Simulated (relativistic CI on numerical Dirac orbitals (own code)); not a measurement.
Calculated at this level of theory: Dirac-Coulomb-Breit CI, separate exchange-only KLI orbitals for each configuration, a model potential for QED, unscaled Slater integrals (own radial code, finite nucleus).

The strongest absorption lines from the ground level of an ion, among the configurations computed and to levels below about 516 eV (vacuum wavelength in nm, gf): 2.8771 (2.1), 3.0351 (3.1), 3.9811 (4.4), 4.0325 (2), 4.2491 (1), 4.2752 (0.95), 4.7803 (0.7), 4.8912 (0.71).

(1) Which ion is it?
A. Ac LII
B. Ir XL
C. At XLVIII
D. At XLVI

## Answers

(1) C. At XLVIII has 38 electrons and the ground level 4s2 4p6 4d2 3F_2; the strongest line goes to 4s2 4p6 4d 4f 3G°_3. The pattern of lines fixes the number of electrons, and along that sequence the line energies rise steadily with the charge (about as its square where n changes within one kind of shell, about linearly where n is kept but much faster in heavy ions where fine structure, which grows about as Z⁴, sets the gap, and irregularly where shells cross), which fixes Z. Configurations outside the model, such as inner-shell arrays, can give stronger lines. At this charge energies of transitions that change n are usually good to better than 1 %, and those within a shell (Δn = 0) to a few per cent.

LS names give the leading component of a level, which can be under half, so a name can repeat, a term be missing and a line seem to break the LS rules.

Time and hardware: the run behind this took 1.5 s on one thread of Arm Neoverse V1. The host was shared, so the time is rough.
